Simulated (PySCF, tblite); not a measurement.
Compound: 4-ethyl-1,3-dioxolan-2-one, C₅H₈O₃.
Atom-mapped SMILES: `[CH3:1][CH2:2][C@@H:3]1[CH2:4][O:5][C:6](=[O:7])[O:8]1` (hydrogens: H9, H10, H11 on C1; H12, H13 on C2; H14 on C3; H15, H16 on C4)

Computed with GFN2-xTB (tblite), gas phase: nudged elastic band of 9 images (0 to 8), spring 0.2 eV/Å², climbing image at the end, force threshold 0.05 eV/Å. No saddle search or frequency run followed, so the top image need not be a first-order saddle, and its height can exceed the method's true barrier by a kcal/mol or more.

Path: rotation about C2–C3 (chain CH2 carbon, sp3 carbon bound to oxygen), followed by the dihedral C1–C2–C3–O8.

Image 0 (start, dihedral 64°):
```
atom  x, y, z in Å
C1      2.127    0.557   -0.120
C2      0.882   -0.094   -0.709
C3     -0.145   -0.413    0.377
C4     -1.438   -1.057   -0.169
O5     -2.439   -0.091    0.078
C6     -1.925    0.955    0.752
O7     -2.551    1.899    1.100
O8     -0.617    0.784    0.982
H9      1.853    1.457    0.424
H10     2.626   -0.122    0.567
H11     2.823    0.823   -0.911
H12     0.424    0.580   -1.436
H13     1.145   -1.025   -1.216
H14     0.318   -1.019    1.164
H15    -1.703   -1.983    0.350
H16    -1.387   -1.243   -1.245
```

Image 8 (end, -0.004 eV, dihedral 171°):
```
atom  x, y, z in Å
C1      2.096   -0.188   -0.406
C2      0.838    0.665   -0.489
C3     -0.195    0.256    0.562
C4     -0.919   -1.072    0.250
O5     -2.264   -0.693    0.038
C6     -2.422    0.625    0.257
O7     -3.453    1.201    0.163
O8     -1.259    1.198    0.599
H9      2.562   -0.086    0.571
H10     1.869   -1.238   -0.570
H11     2.811    0.130   -1.160
H12     1.087    1.714   -0.318
H13     0.390    0.587   -1.482
H14     0.272    0.243    1.554
H15    -0.879   -1.784    1.080
H16    -0.543   -1.550   -0.658
```

**Question.** What do the inner images look like?

**Answer.** 
Image 1: +0.018 eV, dihedral 78°
```
atom  x, y, z in Å
C1      2.187    0.468   -0.128
C2      0.854    0.020   -0.713
C3     -0.153   -0.326    0.387
C4     -1.399   -1.087   -0.120
O5     -2.457   -0.166    0.048
C6     -2.025    0.932    0.696
O7     -2.718    1.844    1.001
O8     -0.710    0.856    0.949
H9      2.047    1.329    0.519
H10     2.627   -0.337    0.457
H11     2.880    0.734   -0.922
H12     0.436    0.812   -1.337
H13     1.005   -0.864   -1.334
H14     0.355   -0.868    1.192
H15    -1.611   -1.984    0.472
H16    -1.327   -1.353   -1.178
```

Image 2: +0.051 eV, dihedral 91°
```
atom  x, y, z in Å
C1      2.230    0.372   -0.145
C2      0.837    0.121   -0.705
C3     -0.162   -0.239    0.402
C4     -1.351   -1.105   -0.071
O5     -2.469   -0.251    0.048
C6     -2.116    0.904    0.641
O7     -2.870    1.782    0.895
O8     -0.801    0.928    0.905
H9      2.207    1.170    0.592
H10     2.606   -0.531    0.331
H11     2.915    0.651   -0.941
H12     0.476    1.012   -1.223
H13     0.879   -0.697   -1.426
H14     0.370   -0.709    1.236
H15    -1.505   -1.985    0.563
H16    -1.254   -1.417   -1.115
```

Image 3: +0.082 eV, dihedral 104°
```
atom  x, y, z in Å
C1      2.255    0.273   -0.171
C2      0.824    0.222   -0.690
C3     -0.170   -0.152    0.420
C4     -1.295   -1.116   -0.021
O5     -2.468   -0.333    0.046
C6     -2.198    0.870    0.586
O7     -3.011    1.709    0.787
O8     -0.891    0.992    0.860
H9      2.341    0.990    0.641
H10     2.551   -0.707    0.197
H11     2.937    0.562   -0.965
H12     0.540    1.195   -1.094
H13     0.762   -0.508   -1.498
H14     0.376   -0.545    1.284
H15    -1.398   -1.973    0.652
H16    -1.165   -1.470   -1.047
```

Image 4 (top): +0.094 eV, dihedral 118°
```
atom  x, y, z in Å
C1      2.260    0.171   -0.205
C2      0.817    0.322   -0.666
C3     -0.176   -0.066    0.442
C4     -1.229   -1.119    0.030
O5     -2.451   -0.411    0.042
C6     -2.269    0.830    0.527
O7     -3.137    1.623    0.677
O8     -0.978    1.049    0.814
H9      2.446    0.791    0.668
H10     2.464   -0.866    0.053
H11     2.944    0.470   -0.994
H12     0.625    1.357   -0.952
H13     0.652   -0.301   -1.547
H14     0.374   -0.380    1.334
H15    -1.291   -1.951    0.740
H16    -1.057   -1.512   -0.976
```

Image 5: +0.082 eV, dihedral 131°
```
atom  x, y, z in Å
C1      2.244    0.070   -0.246
C2      0.813    0.418   -0.635
C3     -0.182    0.021    0.468
C4     -1.155   -1.116    0.083
O5     -2.419   -0.486    0.034
C6     -2.327    0.785    0.465
O7     -3.247    1.526    0.560
O8     -1.060    1.099    0.767
H9      2.518    0.576    0.676
H10     2.345   -1.002   -0.098
H11     2.934    0.378   -1.026
H12     0.725    1.493   -0.800
H13     0.555   -0.082   -1.569
H14     0.366   -0.213    1.386
H15    -1.184   -1.918    0.827
H16    -0.933   -1.539   -0.901
```

Image 6: +0.049 eV, dihedral 144°
```
atom  x, y, z in Å
C1      2.207   -0.026   -0.295
C2      0.814    0.510   -0.595
C3     -0.185    0.106    0.497
C4     -1.074   -1.105    0.137
O5     -2.373   -0.558    0.024
C6     -2.371    0.734    0.399
O7     -3.337    1.420    0.437
O8     -1.135    1.141    0.719
H9      2.556    0.349    0.664
H10     2.198   -1.113   -0.258
H11     2.907    0.290   -1.062
H12     0.838    1.599   -0.644
H13     0.474    0.143   -1.565
H14     0.350   -0.050    1.438
H15    -1.079   -1.876    0.914
H16    -0.797   -1.554   -0.821
```

Image 7: +0.014 eV, dihedral 158°
```
atom  x, y, z in Å
C1      2.152   -0.115   -0.349
C2      0.820    0.595   -0.549
C3     -0.188    0.187    0.529
C4     -0.991   -1.089    0.193
O5     -2.315   -0.625    0.015
C6     -2.402    0.680    0.330
O7     -3.407    1.307    0.305
O8     -1.203    1.173    0.670
H9      2.559    0.115    0.633
H10     2.030   -1.192   -0.426
H11     2.867    0.208   -1.100
H12     0.960    1.675   -0.487
H13     0.416    0.369   -1.537
H14     0.326    0.105    1.492
H15    -0.978   -1.825    1.003
H16    -0.655   -1.559   -0.734
```

The largest changes of bonds and angles from start to top: C2–C3 1.529 → 1.538 Å, C3–C2–H13 108.3 → 109.9°, C2–C3–C4 113.5 → 114.8°, C1–C2–H13 110.3 → 109.3°. GFN2-xTB torsional profiles can miss by a kcal/mol or more and can put conformers in the wrong order.

**Question.** What do single points at PBE0/pcSseg-1 (PySCF, no dispersion term) give on some images?

**Answer.** 
```json
{"image": "0", "GFN2-xTB E (eV)": "0.000", "DFT E (eV)": "0.000", "HOMO (eV)": "-8.54", "LUMO (eV)": "0.97", "dipole (D)": "5.68"}
{"image": "2", "GFN2-xTB E (eV)": "0.051", "DFT E (eV)": "0.100", "HOMO (eV)": "-8.53", "LUMO (eV)": "0.99", "dipole (D)": "5.76"}
{"image": "4", "GFN2-xTB E (eV)": "0.094", "DFT E (eV)": "0.178", "HOMO (eV)": "-8.52", "LUMO (eV)": "1.00", "dipole (D)": "5.78"}
{"image": "6", "GFN2-xTB E (eV)": "0.049", "DFT E (eV)": "0.108", "HOMO (eV)": "-8.52", "LUMO (eV)": "0.98", "dipole (D)": "5.82"}
{"image": "8", "GFN2-xTB E (eV)": "-0.004", "DFT E (eV)": "0.020", "HOMO (eV)": "-8.52", "LUMO (eV)": "0.92", "dipole (D)": "5.88"}
```

Energies count from image 0 at each level. At the GFN2-xTB top the DFT energy is 4.1 kcal/mol against 2.2; the geometries weren't optimised at the DFT level.

The cost below is that of the whole band run. Hardware: Arm Neoverse N1, one thread, no GPU, on a shared host. Cost: 4.2 s, 0.18 GiB resident at most.
